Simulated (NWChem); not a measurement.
# BH2OF3; SMILES of its parts FB(F)F.O

```xyz
7

B     -0.0034     0.2596     0.0604
F      1.1246     0.2334     0.8084
F     -1.1690     0.2251     0.7474
F      0.0246     1.0205    -1.0391
O      0.0168    -1.3739    -0.5713
H     -0.7467    -1.8211    -0.1780
H      0.8071    -1.7960    -0.2041
```
Atoms are numbered in this order, from 1.

All runs: NWChem. Medium grid unless said otherwise, to which SCAN and Minnesota functionals are sensitive. Structure relaxed at the PBE0/def2-SVP level. Total energies of different functionals are on different scales.

| level | energy (Ha) | highest occupied level (eV) | orbital gap (eV) | dipole (D) |
|---|---|---|---|---|
| B3LYP/def2-SVP | -400.6956 | ? | ? | 4.70 |
| PBE/def2-SVP | -400.2875 | -8.24 | 7.55 | 4.62 |
| CAM-B3LYP/def2-SVP | -400.5906 | -12.04 | 13.16 | 4.73 |
| PBE0/def2-SVP | -400.2973 | -10.54 | 10.83 | 4.73 |
| M06-L/def2-SVP | -400.6421 | -8.94 | 8.86 | 4.67 |
| LRC-wPBEh/def2-SVP | -400.3326 | -12.41 | 14.42 | 4.73 |
| BLYP/def2-SVP | -400.6358 | -8.12 | 7.33 | 4.60 |

Problem. Fill in the missing entries.

Solution. 
- B3LYP/def2-SVP, highest occupied level (eV): -10.14
- B3LYP/def2-SVP, orbital gap (eV): 9.97
